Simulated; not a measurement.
Q: These are the eigenvalues of the occupied orbitals of an atom or ion with whole-number occupations (eV). Calculated with a radial shooting solver on a logarithmic mesh with Libxc functionals: Dirac Kohn-Sham, exchange-only B88, spin-unpolarised, spherical densities, point nucleus.

| orbital | eigenvalue |
|---|---|
| 1s1/2 | -153879.0 |
| 2s1/2 | -30074.78 |
| 2p1/2 | -29076.55 |
| 2p3/2 | -22228.68 |
| 3s1/2 | -7865.049 |
| 3p1/2 | -7416.690 |
| 3p3/2 | -5792.387 |
| 3d3/2 | -5126.001 |
| 3d5/2 | -4822.499 |
| 4s1/2 | -2142.993 |
| 4p1/2 | -1935.587 |
| 4p3/2 | -1488.800 |
| 4d3/2 | -1173.359 |
| 4d5/2 | -1095.771 |
| 4f5/2 | -680.0727 |
| 4f7/2 | -658.1441 |
| 5s1/2 | -515.8820 |
| 5p1/2 | -429.1940 |
| 5p3/2 | -310.3962 |
| 5d3/2 | -186.6311 |
| 5d5/2 | -169.3097 |
| 6s1/2 | -89.8213 |
| 6p1/2 | -63.5169 |
| 6p3/2 | -44.8273 |
| 5f5/2 | -32.0889 |
| 5f7/2 | -29.4269 |
| 6f5/2 | -5.7730 |

Which element is it, and in what charge state? The configuration may be excited. Open shells, if any, fill j = l - 1/2 first.

A: Z = 103, lawrencium, charge +2: Lr2+ in [Rn] 5f14 6f1. The list shows which subshells hold electrons but not how many an open one holds; the 1s level, -5655 hartree, gives Z - s = 106.3 by -(Z - s)^2/2, which with screening and relativity narrows Z to a few neighbours, and the depths of the outer levels then fix element, charge and occupations together.

The calculation behind this took 0.32 s of wall time on one thread (processor not recorded).
